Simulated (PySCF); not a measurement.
Compound: Ag(py)(SiH3), C₅H₈AgNSi (singlet state).
SMILES: `[SiH3][Ag]<-[n]1ccccc1`

Method used: TDDFT CAM-B3LYP/def2-SVPD, vertical, gas phase, core orbitals frozen in the response, def2 core potentials past Kr in PySCF. Geometry: PBE0-D3(BJ)/def2-SVP; no solvent, vibrations or thermal averaging. Spin–orbit coupling is left out.

Computed states:

| state | E (eV) | f |
| --- | --- | --- |
| S1 | 3.95 | 0.0034 |
| S2 | 4.59 | 0.0000 |
| S3 | 5.12 | 0.121 |
| S4 | 5.21 | 0.036 |
| S5 | 5.23 | 0.316 |
| S6 | 5.30 | 0.133 |
| S7 | 5.55 | 0.064 |
| S8 | 5.85 | 0.0000 |
| S9 | 6.22 | 0.130 |
| S10 | 6.41 | 0.014 |

Each state is given a Gaussian of 0.5 eV full width at half maximum, with ε(max) = 2.175×10⁸ f / Δν̃ (Δν̃ the width in cm⁻¹). The width is an assumption, not a result. The curve ends short of the highest state used, and states not computed would add to its high-energy end.

Task: Give the broadened spectrum and its maxima.

Result: 
```json
{"E (eV)": "3.20", "ε (L mol⁻¹ cm⁻¹)": "0"}
{"E (eV)": "3.29", "ε (L mol⁻¹ cm⁻¹)": "2"}
{"E (eV)": "3.38", "ε (L mol⁻¹ cm⁻¹)": "5"}
{"E (eV)": "3.47", "ε (L mol⁻¹ cm⁻¹)": "15"}
{"E (eV)": "3.56", "ε (L mol⁻¹ cm⁻¹)": "36"}
{"E (eV)": "3.65", "ε (L mol⁻¹ cm⁻¹)": "70"}
{"E (eV)": "3.74", "ε (L mol⁻¹ cm⁻¹)": "116"}
{"E (eV)": "3.83", "ε (L mol⁻¹ cm⁻¹)": "160"}
{"E (eV)": "3.92", "ε (L mol⁻¹ cm⁻¹)": "185"}
{"E (eV)": "4.01", "ε (L mol⁻¹ cm⁻¹)": "178"}
{"E (eV)": "4.10", "ε (L mol⁻¹ cm⁻¹)": "143"}
{"E (eV)": "4.19", "ε (L mol⁻¹ cm⁻¹)": "97"}
{"E (eV)": "4.28", "ε (L mol⁻¹ cm⁻¹)": "58"}
{"E (eV)": "4.37", "ε (L mol⁻¹ cm⁻¹)": "45"}
{"E (eV)": "4.46", "ε (L mol⁻¹ cm⁻¹)": "96"}
{"E (eV)": "4.55", "ε (L mol⁻¹ cm⁻¹)": "322"}
{"E (eV)": "4.64", "ε (L mol⁻¹ cm⁻¹)": "1007"}
{"E (eV)": "4.73", "ε (L mol⁻¹ cm⁻¹)": "2694"}
{"E (eV)": "4.82", "ε (L mol⁻¹ cm⁻¹)": "6118"}
{"E (eV)": "4.91", "ε (L mol⁻¹ cm⁻¹)": "11790"}
{"E (eV)": "5.00", "ε (L mol⁻¹ cm⁻¹)": "19292"}
{"E (eV)": "5.09", "ε (L mol⁻¹ cm⁻¹)": "26829"}
{"E (eV)": "5.18", "ε (L mol⁻¹ cm⁻¹)": "31778"}
{"E (eV)": "5.27", "ε (L mol⁻¹ cm⁻¹)": "32186"}
{"E (eV)": "5.36", "ε (L mol⁻¹ cm⁻¹)": "28077"}
{"E (eV)": "5.45", "ε (L mol⁻¹ cm⁻¹)": "21348"}
{"E (eV)": "5.54", "ε (L mol⁻¹ cm⁻¹)": "14407"}
{"E (eV)": "5.63", "ε (L mol⁻¹ cm⁻¹)": "8877"}
{"E (eV)": "5.72", "ε (L mol⁻¹ cm⁻¹)": "5298"}
{"E (eV)": "5.81", "ε (L mol⁻¹ cm⁻¹)": "3583"}
```

Maxima: 314 nm (3.95 eV), ε about 190, made up of S1 (100%); 237 nm (5.23 eV), ε about 33000, made up of S3 (17%), S5 (52%) and S6 (21%) (ε in L mol⁻¹ cm⁻¹; maxima over ε = 5, shares over 10%).

Task: Coming from long wavelengths, where does ε first pass 100 L mol⁻¹ cm⁻¹?

Result: At about 334 nm (3.71 eV), 0.24 eV below S1.

Task: What would ε be at 5.23 eV, the highest of these maxima, with half the width (0.25 eV)?

Result: About 57300 L mol⁻¹ cm⁻¹ against 32600, a factor of about 1.8; a lone state at its own centre would give exactly 2.

Task: On this curve, what absorbance would a 10⁻³ mol/L sample give at 365 nm over a 1 cm path?

Result: 365 nm is 3.397 eV, where ε is about 6.5 L mol⁻¹ cm⁻¹, so A = ε c l ≈ 0.0065 (Beer–Lambert, with the gas-phase spectrum and the assumed width).

The vertical ionisation energy (ΔSCF) is 7.71 eV, 1.31 eV above S10.

Timing: the TDDFT CAM-B3LYP/def2-SVPD run behind this (16 atoms in its input) took 3.5 min (wall time) on one thread of Arm Neoverse V1, with a peak memory of 1.5 GiB. The host was shared with other jobs, which can slow a run.
